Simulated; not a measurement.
All-electron atom: Rn in [Hg] 6p5 7d1 (not the ground configuration). Calculated with a radial shooting solver on a logarithmic mesh with Libxc functionals: Dirac Kohn-Sham, LDA (Slater exchange, Perdew-Wang correlation), spin-unpolarised, spherical densities, finite nucleus; open shells fill j = l - 1/2 first; Fermi nuclear charge, rms radius 5.6915 fm.

Spin-orbit splittings of the eigenvalues, e(l+1/2) - e(l-1/2), with zeta = 2 splitting/(2l+1) and mean radii in bohr:

shell  occ.  splitting (eV)  zeta (eV)  <r> j=l-1/2  <r> j=l+1/2
2p        6            2748       1832      0.05104      0.06046
3p        6           621.3      414.2       0.1533       0.1704
3d       10           130.2      52.08       0.1475       0.1527
4p        6           156.4      104.3       0.3564       0.3919
4d       10           29.15      11.66       0.3926       0.4036
4f       14           7.046      2.013       0.4044       0.4102
5p        6           32.96      21.97       0.8107       0.8956
5d       10           4.451      1.781        1.057        1.092
6p        5           3.989      2.659        2.152        2.445
7d        1         0.01882   0.007527        14.63        14.74

Cost: the calculation behind this took 0.22 s on one thread (processor not recorded).
